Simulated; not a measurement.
## Nudged elastic band run: FGaH$_{4}$N

Input file:

```yaml
crystal:
  periodic: [false, false, false]
  atoms:
    - { symbol: Ga, position_ang: [0.123359, 0.138016, 0.478825] }
    - { symbol: H, position_ang: [-0.177688, -1.483881, 0.333024] }
    - { symbol: H, position_ang: [1.400552, 0.758403, -0.16328] }
    - { symbol: "N", position_ang: [-1.536986, 0.154279, -0.551052] }
    - { symbol: H, position_ang: [-2.416967, 0.00129, -0.051881] }
    - { symbol: H, position_ang: [-1.593137, -0.275558, -1.476587] }
    - { symbol: F, position_ang: [-0.371634, 0.707451, 2.080949] }
magnetization:
  spin_polarized: true
  initial_magnetization: 1
basis:
  gaussian: { orbitals: def2-SVP }
hamiltonian:
  xc: pbe0
neb:
  order_check: false
  images: 9
  f_tol: 0.03
  max_iterations: 14
  final_atoms:
    - { symbol: Ga, position_ang: [0.03384058, -0.35531095, -0.328637] }
    - { symbol: H, position_ang: [0.25481322, -0.88255632, 2.33533653] }
    - { symbol: H, position_ang: [1.18435402, 0.72895416, -0.49724225] }
    - { symbol: "N", position_ang: [-1.63086847, 0.07186556, -0.94106648] }
    - { symbol: H, position_ang: [-2.43502199, -0.54066736, -0.88144498] }
    - { symbol: H, position_ang: [-1.89804306, 1.00823132, -1.22682174] }
    - { symbol: F, position_ang: [-0.0815753, -0.03051642, 2.18987392] }
  initial_path:
    images:
      - { positions_ang: [[0.123359, 0.138016, 0.478825], [-0.177688, -1.483881, 0.333024], [1.400552, 0.758403, -0.16328], [-1.536986, 0.154279, -0.551052], [-2.416967, 0.00129, -0.051881], [-1.593137, -0.275558, -1.476587], [-0.371634, 0.707451, 2.080949]] }
      - { positions_ang: [[0.09859516, 0.11820533, 0.38407551], [-0.14522811, -1.1767786, 0.63141365], [1.39304875, 0.62991054, -0.28448783], [-1.56175257, 0.10960257, -0.63541074], [-2.38953749, -0.18373897, -0.21617832], [-1.66524045, -0.07518626, -1.5031538], [-0.30238628, 0.57798539, 2.27373953]] }
      - { positions_ang: [[0.07383131, 0.09839466, 0.28932602], [-0.11276821, -0.8696762, 0.9298033], [1.3855455, 0.50141809, -0.40569567], [-1.58651915, 0.06492614, -0.71976948], [-2.36210798, -0.36876795, -0.38047564], [-1.7373439, 0.12518548, -1.52972059], [-0.23313857, 0.44851978, 2.46653006]] }
      - { positions_ang: [[0.04906747, 0.07858399, 0.19457654], [-0.08030832, -0.56257381, 1.22819295], [1.37804225, 0.37292563, -0.5269035], [-1.61128572, 0.02024972, -0.80412822], [-2.33467847, -0.55379692, -0.54477296], [-1.80944736, 0.32555722, -1.55628739], [-0.16389085, 0.31905417, 2.65932059]] }
      - { positions_ang: [[0.02430363, 0.05877332, 0.09982705], [-0.04784842, -0.25547141, 1.52658259], [1.37053899, 0.24443317, -0.64811134], [-1.6360523, -0.02442671, -0.88848696], [-2.30724896, -0.73882589, -0.70907028], [-1.88155081, 0.52592896, -1.58285418], [-0.09464313, 0.18958856, 2.85211112]] }
      - { positions_ang: [[-0.00046022, 0.03896265, 0.00507756], [-0.01538853, 0.05163099, 1.82497224], [1.36303574, 0.11594072, -0.76931917], [-1.66081887, -0.06910314, -0.97284569], [-2.27981946, -0.92385487, -0.8733676], [-1.95365426, 0.7263007, -1.60942098], [-0.02539541, 0.06012295, 3.04490165]] }
      - { positions_ang: [[0.00639994, -0.03989207, -0.06166535], [0.03865182, -0.13520647, 1.9270451], [1.3272994, 0.23854341, -0.71490379], [-1.65482879, -0.0409094, -0.96648985], [-2.31085996, -0.84721736, -0.87498308], [-1.94253202, 0.78268682, -1.53290113], [-0.03663139, 0.04199508, 2.8738961]] }
      - { positions_ang: [[0.0132601, -0.11874679, -0.12840827], [0.09269217, -0.32204394, 2.02911796], [1.29156306, 0.36114609, -0.66048841], [-1.64883871, -0.01271566, -0.96013401], [-2.34190047, -0.77057986, -0.87659855], [-1.93140978, 0.83907295, -1.45638129], [-0.04786737, 0.0238672, 2.70289056]] }
      - { positions_ang: [[0.02012026, -0.19760151, -0.19515118], [0.14673252, -0.5088814, 2.13119082], [1.25582671, 0.48374878, -0.60607302], [-1.64284863, 0.01547808, -0.95377816], [-2.37294098, -0.69394236, -0.87821403], [-1.92028754, 0.89545907, -1.37986144], [-0.05910334, 0.00573933, 2.53188501]] }
      - { positions_ang: [[0.02698042, -0.27645623, -0.26189409], [0.20077287, -0.69571886, 2.23326367], [1.22009037, 0.60635147, -0.55165764], [-1.63685855, 0.04367182, -0.94742232], [-2.40398148, -0.61730486, -0.8798295], [-1.9091653, 0.9518452, -1.30334159], [-0.07033932, -0.01238854, 2.36087947]] }
      - { positions_ang: [[0.03384058, -0.35531095, -0.328637], [0.25481322, -0.88255632, 2.33533653], [1.18435402, 0.72895416, -0.49724225], [-1.63086847, 0.07186556, -0.94106648], [-2.43502199, -0.54066736, -0.88144498], [-1.89804306, 1.00823132, -1.22682174], [-0.0815753, -0.03051642, 2.18987392]] }
```

Launched with:

```bash
$ dft run input.yaml --threads 2 --pin off --max-ram 3072MiB --backend cpu --events-out ev --progress --plain --runs-dir out
```

Output, in part (warnings, iteration lines):

```
NEB end point (image 0): max|allowed force component| = 2.797e-2 eV/Å (the criterion of neb.relax_end_points is 1.000e-2)
NEB end point (image 10): max|allowed force component| = 2.840e-2 eV/Å (the criterion of neb.relax_end_points is 1.000e-2)
NEB iter   1: max|band force component| = 2.921e1 eV/Å  barrier→ = 5.4195 eV  barrier← = 5.1227 eV  Δτ_max = 0.2000 Å  (414 SCF iters)
NEB iter   2: max|band force component| = 4.282e0 eV/Å  barrier→ = 2.1169 eV  barrier← = 1.8202 eV  Δτ_max = 0.2000 Å  (328 SCF iters)
NEB iter   3: max|band force component| = 2.571e0 eV/Å  barrier→ = 1.3833 eV  barrier← = 1.0865 eV  Δτ_max = 0.2000 Å  (314 SCF iters)
NEB iter   4: max|band force component| = 2.674e0 eV/Å  barrier→ = 1.0307 eV  barrier← = 0.7340 eV  Δτ_max = 0.1024 Å  (304 SCF iters)
NEB iter   5: max|band force component| = 9.834e-1 eV/Å  barrier→ = 0.9393 eV  barrier← = 0.6426 eV  Δτ_max = 0.2000 Å  (293 SCF iters)
NEB iter   6: max|band force component| = 1.866e0 eV/Å  barrier→ = 0.8511 eV  barrier← = 0.5544 eV  Δτ_max = 0.1011 Å  (301 SCF iters)
NEB iter   7: max|band force component| = 8.937e-1 eV/Å  barrier→ = 0.8098 eV  barrier← = 0.5131 eV  Δτ_max = 0.1954 Å  (301 SCF iters)
NEB iter   8: max|band force component| = 5.463e-1 eV/Å  barrier→ = 0.9311 eV  barrier← = 0.6344 eV  Δτ_max = 0.1996 Å  (298 SCF iters)
NEB iter   9: max|band force component| = 6.613e-1 eV/Å  barrier→ = 1.0456 eV  barrier← = 0.7489 eV  Δτ_max = 0.1017 Å  (297 SCF iters)
NEB iter  10: max|band force component| = 7.101e-1 eV/Å  barrier→ = 1.0800 eV  barrier← = 0.7832 eV  Δτ_max = 0.0492 Å  (293 SCF iters)
NEB iter  11: max|band force component| = 4.321e-1 eV/Å  barrier→ = 0.9940 eV  barrier← = 0.6973 eV  CI = image 4  Δτ_max = 0.0994 Å  (290 SCF iters)
NEB iter  12: max|band force component| = 3.676e-1 eV/Å  barrier→ = 0.9655 eV  barrier← = 0.6688 eV  CI = image 4  Δτ_max = 0.1964 Å  (292 SCF iters)
NEB iter  13: max|band force component| = 1.832e-1 eV/Å  barrier→ = 0.9262 eV  barrier← = 0.6295 eV  CI = image 4  Δτ_max = 0.1959 Å  (297 SCF iters)
NEB iter  14: max|band force component| = 2.890e-1 eV/Å  barrier→ = 0.9056 eV  barrier← = 0.6088 eV  CI = image 4  Δτ_max = 0.0226 Å  (300 SCF iters)
Error: NEB band did not converge after 14 iterations: max|band force component| = 2.89e-1 eV/Å (threshold 3.0e-2); raise `neb.max_iterations` in a new run, which can start from the last band evaluated (`neb.initial_path`, with `crystal.atoms` and `neb.final_atoms` set to its first and last images), …
```

It did not converge within its limit. The band didn't meet its force threshold, so its energies are provisional: the largest band force was still 0.29 eV/Å, and over the last iterations the top moved between 0.91 and 0.97 eV.

Final band (atoms are numbered from 1 in the order of the input):

```
image  path coordinate (Å)  energy (eV)  Ga1–H2 (Å)  Ga1–F7 (Å)  H2–F7 (Å)
    0                 0.00         0.00        1.66        1.77       2.81
    1                 0.51         0.06        1.62        1.77       2.72
    2                 1.02         0.41        1.69        1.78       2.31
    3                 1.53         0.64        1.87        1.82       1.79
    4                 2.04         0.91        1.80        2.00       1.25
    5                 2.34         0.62        1.96        2.18       1.00
    6                 2.64         0.44        2.18        2.36       0.95
    7                 2.94         0.37        2.36        2.46       0.94
    8                 3.24         0.33        2.49        2.52       0.93
    9                 3.54         0.30        2.60        2.54       0.93
   10                 3.85         0.30        2.72        2.54       0.93
```

The run took 16 min on 2 threads of Intel(R) Xeon(R) Processor @ 2.50GHz (Skylake/Cascade Lake) (shared host), peak memory 0.26 GiB.
